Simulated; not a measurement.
Results at the PBE0-D4/def2-TZVP geometry: HOMO–LUMO gap (B3LYP/def2-TZVPP) 5.29 eV; LUMO energy (B3LYP/def2-TZVPP) -1.83 eV; HOMO–LUMO gap (PBE0/def2-TZVPP) 5.70 eV.

Each molecule was computed in one conformer, which needn't be the lowest.

Which molecule gave them?
A. `B[CH2][AlH][GeH3]`
B. `NB1NCO1`
C. `[GaH2][C]1=NC1`
D. `C[Si](O)(S)BF`

D. The others give `[GaH2][C]1=NC1`: 4.66, -2.37, 5.17; `NB1NCO1`: 7.31, 0.60, 7.90; `B[CH2][AlH][GeH3]`: 5.04, -2.37, 5.41.

B3LYP here is the variant with VWN-RPA as its local correlation; programs differ in this.

Wall times of runs on species here: PBE0-D4/def2-TZVP vibrational analysis (2 runs), 1.9 to 2.8 min each. They ran on 2 threads of Arm Neoverse V2 or Intel Xeon at 2.6 GHz. Shared hosts; development build.
